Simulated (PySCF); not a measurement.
The numbers are results of PBE-D3(BJ)/def2-TZVP // B3LYP-D3(BJ)/def2-TZVP (PySCF), not measurements. Gas-phase values, no solvent. One relaxed conformer stands for a flexible species; it need not be the lowest. Delta-SCF ions had no search for a lower state. Excitations are Tamm–Dancoff values on a coarser integration grid. The basis has no diffuse functions, so Rydberg states are missing or too high.

Reference species (SMILES): `C#CCN` (neutral, multiplicity 1).

```json
{
  "vertical ionisation energy (Delta-SCF)": "9.30 eV",
  "T1 excitation (TDA)": "5.14 eV",
  "HOMO": "-5.79 eV"
}
```

After one change: the vertical ionisation energy (Delta-SCF) falls by 0.64 eV; the T1 excitation (TDA) decreases by 1.25 eV; the HOMO increases by 0.47 eV.

**Question.** What was changed between the two runs? The new species is one of these.
A. `C=CN=C` (C–C–N–C torsion 180°)
B. `CC=C=N`
C. `NC1=CC1`
D. `CC#CN`

**Answer.** B, `CC=C=N`
